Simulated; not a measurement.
Charge is removed step by step from the 6p down level of neutral californium, starting from [Hg] 5f10 6p(up 3, down 3) 7s2. All-electron calculation, scalar-relativistic Kohn-Sham, LDA (Slater exchange, Perdew-Wang correlation), spin-polarised, spherical densities, point nucleus; open shells are filled with parallel spins first (spin-orbit coupling, left out, can overturn this in heavy ions). Program: a radial shooting solver on a logarithmic mesh with Libxc functionals.

[
 {"removed (e)": "0", "E - E(0) (eV)": "0.000", "eigenvalue (eV)": "-23.570", "E minus straight line (eV)": "0.000"},
 {"removed (e)": "0.125", "E - E(0) (eV)": "3.011", "eigenvalue (eV)": "-24.723", "E minus straight line (eV)": "-0.532"},
 {"removed (e)": "0.25", "E - E(0) (eV)": "6.169", "eigenvalue (eV)": "-25.905", "E minus straight line (eV)": "-0.918"},
 {"removed (e)": "0.375", "E - E(0) (eV)": "9.476", "eigenvalue (eV)": "-27.113", "E minus straight line (eV)": "-1.155"},
 {"removed (e)": "0.5", "E - E(0) (eV)": "12.935", "eigenvalue (eV)": "-28.345", "E minus straight line (eV)": "-1.240"},
 {"removed (e)": "0.625", "E - E(0) (eV)": "16.549", "eigenvalue (eV)": "-29.598", "E minus straight line (eV)": "-1.169"},
 {"removed (e)": "0.75", "E - E(0) (eV)": "20.322", "eigenvalue (eV)": "-30.872", "E minus straight line (eV)": "-0.940"},
 {"removed (e)": "0.875", "E - E(0) (eV)": "24.254", "eigenvalue (eV)": "-32.163", "E minus straight line (eV)": "-0.551"},
 {"removed (e)": "1", "E - E(0) (eV)": "28.350", "eigenvalue (eV)": "-33.471", "E minus straight line (eV)": "0.000"}
]

Removing the whole electron costs 28.350 eV by Delta-SCF, against 23.570 eV from minus the eigenvalue at the starting occupation. Slater's transition state (half an electron removed) gives 28.345 eV. Integrating minus the eigenvalue over the occupation (Janak's theorem) gives 28.403 eV. In this scalar-relativistic scheme the density is built from large components alone, so the theorem holds only approximately. The mean slope of the eigenvalue, de/dn, is 9.90 eV per electron.

Timing: 9 timed runs behind this took 0.42 to 0.44 s of wall time each (median 0.42 s), on one thread (processor not recorded).
